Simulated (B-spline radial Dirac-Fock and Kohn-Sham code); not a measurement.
Characteristic X-ray lines: Ra⁶⁺

System: the Ra⁶⁺ ion in the configuration [Xe] 4f14 5d10 6s2 6p2.

Level of theory: relaxed Dirac-Fock hole states (ΔSCF) with Breit and QED corrections and a finite nucleus; an atomic code on a B-spline grid. A line energy is the difference of two single-hole energies; the list is a selection of electric-dipole transitions between resolved j subshells. No correlation.

```tsv
line	energy (eV)	wavelength (Å)
K-O3	103752.1	0.11950
K-O2	103713.0	0.11955
Kβ2' (K-N3)	103025.7	0.12034
Kβ2'' (K-N2)	102846.4	0.12055
Kβ1 (K-M3)	100118.5	0.12384
Kβ3 (K-M2)	99420.1	0.12471
Kα1 (K-L3)	88465.2	0.14015
Kα2 (K-L2)	85425.7	0.14514
Lγ4 (L1-O3)	19081.1	0.64978
L1-O2	19041.9	0.65111
L2-P1	18461.6	0.67158
Lγ6 (L2-O4)	18414.7	0.67329
Lγ3 (L1-N3)	18354.6	0.67549
L2-O1	18228.7	0.68016
Lγ2 (L1-N2)	18175.3	0.68216
Lγ1 (L2-N4)	17843.5	0.69484
Lγ5 (L2-N1)	17269.5	0.71794
Lβ3 (L1-M3)	15447.4	0.80262
L3-P1	15422.1	0.80394
Lβ5 (L3-O5)	15380.8	0.80610
L3-O4	15375.2	0.80639
Lβ1 (L2-M4)	15234.0	0.81387
Lβ7 (L3-O1)	15189.2	0.81626
Lβ2 (L3-N5)	14837.2	0.83563
Lβ15 (L3-N4)	14804.0	0.83751
Lβ4 (L1-M2)	14749.1	0.84062
Lβ6 (L3-N1)	14230.0	0.87129
Lη (L2-M1)	13655.0	0.90798
Lα1 (L3-M5)	12337.1	1.0050
Lα2 (L3-M4)	12194.5	1.0167
```

Values without a named source are computed, but for edge energies of neutral atoms, which are taken from tables.
